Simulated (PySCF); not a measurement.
**Atomic charges against the basis set**

C₄HF₅.
Geometry (PBE0-D3(BJ)/def2-SVP, Å), atoms numbered from 1 in this order:
```xyz
10
C4HF5 angstrom
F      2.9332    0.2019    0.6312
C      1.8066    0.4416   -0.0160
C      0.6536   -0.1319    0.3529
F      0.5970   -0.9634    1.3854
C     -0.5993    0.1093   -0.3412
F     -0.5142    0.9273   -1.3927
C     -1.8009   -0.3997   -0.0327
F     -2.0300   -1.2032    0.9673
F     -2.8784   -0.1322   -0.7175
H      1.8826    1.1292   -0.8586
```

PBE0 throughout (PySCF), one geometry, spherical d and f functions. The structure is a single PBE0-D3(BJ)/def2-SVP conformer in the gas phase; no vibrational or solvent corrections. The first 7 of 10 kinds of atom are listed.

Mulliken charges (e):

```tsv
basis	functions	F1	C2	C3	F4	C5	F6	C7
STO-3G	46	-0.063	-0.020	+0.054	-0.071	+0.024	-0.076	+0.183
6-31G	83	-0.291	+0.123	+0.277	-0.291	+0.214	-0.300	+0.548
pcSseg-0	83	-0.331	+0.200	+0.251	-0.339	+0.150	-0.349	+0.758
6-31G*	128	-0.282	+0.094	+0.308	-0.297	+0.197	-0.306	+0.591
cc-pVDZ	131	-0.150	+0.164	+0.094	-0.143	+0.033	-0.155	+0.320
def2-SVP	131	-0.183	+0.142	+0.182	-0.184	+0.079	-0.198	+0.371
aug-cc-pVDZ	216	-0.476	+0.544	+0.953	-0.604	+0.446	-0.596	+1.038
6-311+G(2d,p)	249	-0.251	+0.056	+0.388	-0.324	+0.371	-0.331	+0.502
cc-pVTZ	284	-0.138	+0.020	+0.136	-0.130	+0.020	-0.145	+0.311
def2-TZVP	285	-0.159	+0.013	+0.174	-0.164	+0.068	-0.176	+0.343
IGLO-III	325	-0.207	+0.092	+0.223	-0.218	+0.160	-0.231	+0.439
```

IAO charges (e):

| basis | functions | F1 | C2 | C3 | F4 | C5 | F6 | C7 |
| --- | --- | --- | --- | --- | --- | --- | --- | --- |
| STO-3G | 46 | -0.077 | -0.040 | +0.061 | -0.085 | +0.009 | -0.090 | +0.245 |
| 6-31G | 83 | -0.219 | +0.075 | +0.197 | -0.227 | +0.150 | -0.235 | +0.471 |
| pcSseg-0 | 83 | -0.210 | +0.076 | +0.183 | -0.217 | +0.132 | -0.227 | +0.470 |
| 6-31G* | 128 | -0.234 | +0.094 | +0.216 | -0.240 | +0.157 | -0.249 | +0.521 |
| cc-pVDZ | 131 | -0.234 | +0.090 | +0.216 | -0.239 | +0.157 | -0.249 | +0.518 |
| def2-SVP | 131 | -0.234 | +0.096 | +0.214 | -0.239 | +0.156 | -0.249 | +0.517 |
| aug-cc-pVDZ | 216 | -0.248 | +0.093 | +0.226 | -0.249 | +0.170 | -0.258 | +0.530 |
| 6-311+G(2d,p) | 249 | -0.248 | +0.094 | +0.226 | -0.249 | +0.170 | -0.258 | +0.531 |
| cc-pVTZ | 284 | -0.246 | +0.094 | +0.226 | -0.248 | +0.167 | -0.258 | +0.534 |
| def2-TZVP | 285 | -0.248 | +0.096 | +0.227 | -0.250 | +0.169 | -0.259 | +0.536 |
| IGLO-III | 325 | -0.249 | +0.095 | +0.227 | -0.250 | +0.170 | -0.259 | +0.534 |

Problem. Which scheme is steadiest as the basis changes?

Solution. Largest range over the bases for any column: IAO 0.29 e, Mulliken 0.90 e. IAO charges move least and Mulliken charges most, counted in e. Without the minimal STO-3G basis the ranges are IAO 0.07, Mulliken 0.86 e.

Problem. How much do the charges still move between the two largest bases, def2-TZVP and IGLO-III?

Solution. At most, over all atoms: Mulliken 0.096 e, IAO 0.003 e.

Problem. What do the same runs give for the total energy, the frontier levels and the dipole moment?

Solution. 
| basis | energy (Eh) | HOMO (eV) | LUMO (eV) | μ (D) |
| --- | --- | --- | --- | --- |
| STO-3G | -642.4722 | -3.02 | 2.61 | 0.58 |
| 6-31G | -651.3286 | -7.01 | -1.21 | 1.28 |
| pcSseg-0 | -649.9923 | -7.18 | -1.41 | 1.31 |
| 6-31G* | -651.4872 | -6.50 | -0.62 | 0.97 |
| cc-pVDZ | -651.5408 | -6.67 | -0.80 | 0.97 |
| def2-SVP | -651.0090 | -6.83 | -0.97 | 1.03 |
| aug-cc-pVDZ | -651.5926 | -7.00 | -1.13 | 1.02 |
| 6-311+G(2d,p) | -651.7166 | -7.04 | -1.17 | 1.05 |
| cc-pVTZ | -651.7496 | -6.86 | -0.97 | 1.00 |
| def2-TZVP | -651.7853 | -6.94 | -1.04 | 1.02 |
| IGLO-III | -651.7920 | -7.00 | -1.11 | 1.03 |

The dipole is fixed by the density alone, so its range of 0.73 D shows that the density itself changes with the basis, not only its division among atoms.

Run times: 11 timed runs behind this (inputs of 10 atoms) needed 3.5 to 50 s of wall time each (median 12 s), on one thread of Arm Neoverse V2. Of these: PBE0/STO-3G NMR shielding, 3.5 s; PBE0/6-31G NMR shielding, 7.1 s; PBE0/def2-SVP NMR shielding, 12 s; PBE0/aug-cc-pVDZ NMR shielding, 28 s; PBE0/cc-pVTZ NMR shielding, 41 s; PBE0/IGLO-III NMR shielding, 50 s. The times give a sense of scale, and aren't a controlled comparison. The hosts were shared with other jobs, which can slow a run.
